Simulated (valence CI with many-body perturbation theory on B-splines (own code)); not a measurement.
## E1 transitions of Fr LXXIII

Calculated by valence CI with perturbative core correlation (CI+MBPT): five valence electrons over a frozen Dirac-Fock core [Ne], radial functions for each j: 11 s, 11 p, 10 d, 8 f, 5 g, 2 h, with the one-electron correlation potential Σ1, the two-electron term Σ2, the three-electron term Σ3, Breit, model QED; selected CI, second order for the rest, scaled by the run's own slope (own B-spline code, finite nucleus).

No measured spectrum was set against this ion. As an estimate, large intervals hold to a few tenths of a per cent, small ones and those within an open d or f shell to about a per cent. Among the levels kept, up to 3300 cm⁻¹ of a level comes from second order outside the variational space, and about a tenth of that is noise between levels of different J, which matters for small intervals.

Lines 1 to 50 of 579 in falling wavelength, among levels below 2434.9 eV, chosen from the strongest by gf and those to the six lowest levels. Wavelengths and rates use the calculated energies. Electric multipoles are in the length gauge, E1 and E2 with the static RPA response of the core. Weak lines are less certain than strong ones. Lines between different terms over intervals too small for the method are left out, as are lines whose strength nearly cancels. The highest levels of a list are the least certain.

Levels are named by their leading jj configuration (3d3/2^4 stands for four electrons in 3d with j = 3/2), which in mixed levels can hold well under half, so a name can repeat and another be missing. Letters in brackets count levels of one name in rising energy.

```
λ vac (Å)                               Upper                               Lower   A (s⁻¹)  S (a.u.)
    73.40      (3s 3p1/2 3p3/2 3d3/2^2) J=9/2          (3s^2 3p3/2 3d3/2^2) J=7/2  1.02e+10  2.00e-02
    65.77      (3s 3p1/2^2 3d3/2 3d5/2) J=9/2  (3s^2 3p1/2 3d3/2 3d5/2) J=7/2 [b]  1.97e+10  2.77e-02
    65.55      (3s 3p1/2^2 3p3/2 3d3/2) J=7/2  (3s^2 3p1/2 3p3/2 3d3/2) J=5/2 [b]  1.35e+10  1.50e-02
    62.54      (3s 3p1/2 3p3/2^2 3d3/2) J=9/2          (3s^2 3p3/2^2 3d3/2) J=7/2  1.95e+10  2.35e-02
    60.69       (3p1/2^2 3p3/2^2 3d3/2) J=7/2  (3s 3p1/2 3p3/2^2 3d3/2) J=5/2 [e]  1.60e+10  1.41e-02
    59.98  (3s 3p1/2 3p3/2 3d3/2^2) J=7/2 [b]          (3s^2 3p3/2 3d3/2^2) J=7/2  2.21e+10  1.89e-02
    58.44      (3s 3p1/2^2 3p3/2 3d5/2) J=9/2      (3s^2 3p1/2 3p3/2 3d5/2) J=9/2  1.85e+10  1.82e-02
    57.80          (3s 3p1/2^2 3p3/2^2) J=5/2          (3s^2 3p1/2 3p3/2^2) J=5/2  1.64e+10  9.40e-03
    57.59  (3s 3p1/2^2 3p3/2 3d5/2) J=7/2 [a]  (3s^2 3p1/2 3p3/2 3d5/2) J=5/2 [b]  1.81e+10  1.36e-02
    56.83     (3s 3p1/2 3p3/2^2 3d5/2) J=11/2          (3s^2 3p3/2^2 3d5/2) J=9/2  3.35e+10  3.64e-02
    55.91  (3s 3p1/2 3p3/2^2 3d5/2) J=9/2 [b]          (3s^2 3p3/2^2 3d5/2) J=7/2  3.28e+10  2.83e-02
    55.72          (3s 3p1/2^2 3d5/2^2) J=9/2          (3s^2 3p1/2 3d5/2^2) J=9/2  2.88e+10  2.46e-02
    55.57  (3s 3p1/2 3p3/2^2 3d5/2) J=7/2 [e]      (3s^2 3p3/2^2 3d5/2) J=5/2 [b]  3.53e+10  2.39e-02
    54.88          (3s 3p1/2^2 3d5/2^2) J=9/2          (3s^2 3p1/2 3d5/2^2) J=7/2  5.61e+10  4.58e-02
    54.76            (3s 3p1/2 3p3/2^3) J=5/2                (3s^2 3p3/2^3) J=3/2  2.93e+10  1.43e-02
    54.55      (3s 3p1/2^2 3p3/2 3d3/2) J=7/2      (3s^2 3p1/2 3p3/2 3d3/2) J=7/2  2.58e+10  1.65e-02
    54.50      (3s 3p1/2^2 3p3/2 3d5/2) J=9/2  (3s^2 3p1/2 3p3/2 3d5/2) J=7/2 [a]  4.21e+10  3.37e-02
    54.35  (3s 3p1/2^2 3p3/2 3d3/2) J=5/2 [a]  (3s^2 3p1/2 3p3/2 3d3/2) J=5/2 [a]  2.52e+10  1.20e-02
    54.34  (3s 3p1/2^2 3p3/2 3d5/2) J=5/2 [a]  (3s^2 3p1/2 3p3/2 3d5/2) J=5/2 [a]  2.68e+10  1.27e-02
    54.31          (3s 3p1/2^2 3p3/2^2) J=5/2          (3s^2 3p1/2 3p3/2^2) J=3/2  2.69e+10  1.28e-02
    54.28          (3s 3p1/2^2 3d5/2^2) J=5/2          (3s^2 3p1/2 3d5/2^2) J=5/2  3.90e+10  1.85e-02
    54.08          (3s 3p1/2^2 3d3/2^2) J=5/2          (3s^2 3p1/2 3d3/2^2) J=5/2  2.90e+10  1.36e-02
    53.94       (3p1/2^2 3p3/2^2 3d3/2) J=7/2  (3s 3p1/2 3p3/2^2 3d3/2) J=7/2 [c]  2.44e+10  1.51e-02
    53.90  (3s 3p1/2^2 3d3/2 3d5/2) J=5/2 [a]  (3s^2 3p1/2 3d3/2 3d5/2) J=5/2 [a]  2.11e+10  9.79e-03
    53.83          (3s 3p1/2^2 3d5/2^2) J=5/2          (3s^2 3p1/2 3d5/2^2) J=3/2  4.74e+10  2.19e-02
    53.73  (3s 3p1/2^2 3d3/2 3d5/2) J=7/2 [a]  (3s^2 3p1/2 3d3/2 3d5/2) J=7/2 [a]  3.55e+10  2.17e-02
    53.37  (3s 3p1/2^2 3p3/2 3d5/2) J=5/2 [a]  (3s^2 3p1/2 3p3/2 3d5/2) J=3/2 [a]  3.82e+10  1.72e-02
    53.10          (3s 3p1/2^2 3p3/2^2) J=1/2          (3s^2 3p1/2 3p3/2^2) J=1/2  5.39e+10  7.97e-03
    52.97  (3s 3p1/2 3p3/2^2 3d3/2) J=5/2 [c]          (3s^2 3p3/2^2 3d3/2) J=5/2  2.14e+10  9.43e-03
    52.90  (3s 3p1/2^2 3p3/2 3d5/2) J=7/2 [b]  (3s^2 3p1/2 3p3/2 3d5/2) J=5/2 [b]  1.60e+10  9.32e-03
    52.81          (3s 3p1/2^2 3d5/2^2) J=1/2          (3s^2 3p1/2 3d5/2^2) J=1/2  8.87e+10  1.29e-02
    52.67  (3s 3p1/2^2 3d3/2 3d5/2) J=5/2 [a]  (3s^2 3p1/2 3d3/2 3d5/2) J=7/2 [a]  2.50e+10  1.08e-02
    52.56  (3s 3p1/2^2 3p3/2 3d5/2) J=3/2 [b]      (3s^2 3p1/2 3p3/2 3d5/2) J=1/2  3.42e+10  9.79e-03
    52.49       (3p1/2^2 3p3/2^2 3d3/2) J=5/2  (3s 3p1/2 3p3/2^2 3d3/2) J=5/2 [c]  2.22e+10  9.52e-03
    52.48      (3s 3p1/2^2 3d3/2 3d5/2) J=9/2      (3s^2 3p1/2 3d3/2 3d5/2) J=9/2  3.55e+10  2.53e-02
    52.06  (3s 3p1/2 3p3/2^2 3d3/2) J=7/2 [c]          (3s^2 3p3/2^2 3d3/2) J=7/2  3.75e+10  2.09e-02
    51.98  (3s 3p1/2 3p3/2^2 3d5/2) J=7/2 [d]      (3s^2 3p3/2^2 3d5/2) J=5/2 [a]  3.24e+10  1.80e-02
    51.68  (3s 3p1/2^2 3p3/2 3d5/2) J=3/2 [b]  (3s^2 3p1/2 3p3/2 3d5/2) J=3/2 [b]  4.41e+10  1.20e-02
    51.47  (3s 3p1/2^2 3d3/2 3d5/2) J=7/2 [a]  (3s 3p1/2^2 3p3/2 3d5/2) J=5/2 [b]  2.17e+10  1.17e-02
    51.37  (3s 3p1/2^2 3p3/2 3d5/2) J=3/2 [a]  (3s^2 3p1/2 3p3/2 3d5/2) J=5/2 [a]  4.70e+10  1.26e-02
    50.97          (3s 3p1/2^2 3d5/2^2) J=3/2          (3s^2 3p1/2 3d5/2^2) J=5/2  7.09e+10  1.85e-02
    50.41  (3s 3p1/2 3p3/2^2 3d5/2) J=5/2 [e]      (3s^2 3p3/2^2 3d5/2) J=5/2 [a]  2.35e+10  8.90e-03
    50.29  (3s 3p1/2^2 3d3/2 3d5/2) J=7/2 [b]      (3s^2 3p1/2 3d3/2 3d5/2) J=9/2  6.43e+10  3.23e-02
    50.20          (3s 3p1/2^2 3p3/2^2) J=3/2          (3s^2 3p1/2 3p3/2^2) J=5/2  4.44e+10  1.11e-02
    50.16  (3s 3p1/2^2 3p3/2 3d5/2) J=5/2 [b]  (3s^2 3p1/2 3p3/2 3d5/2) J=7/2 [b]  5.06e+10  1.89e-02
    50.16          (3s 3p1/2^2 3d5/2^2) J=7/2          (3s^2 3p1/2 3d5/2^2) J=9/2  6.83e+10  3.40e-02
    50.11  (3s 3p1/2 3p3/2^2 3d5/2) J=5/2 [f]      (3s^2 3p3/2^2 3d5/2) J=5/2 [b]  3.46e+10  1.29e-02
    50.08  (3s 3p1/2 3p3/2^2 3d5/2) J=3/2 [e]      (3s^2 3p3/2^2 3d5/2) J=5/2 [b]  4.44e+10  1.10e-02
    49.90  (3s 3p1/2 3p3/2^2 3d5/2) J=7/2 [b]          (3s^2 3p3/2^2 3d5/2) J=7/2  2.93e+10  1.44e-02
    49.82          (3s 3p1/2^2 3d3/2^2) J=3/2  (3s 3p1/2^2 3p3/2 3d3/2) J=5/2 [b]  6.02e+10  1.47e-02
```

Time and hardware: the calculation behind this needed 2.7 min on one thread of Arm Neoverse V1. The host was shared with other jobs.
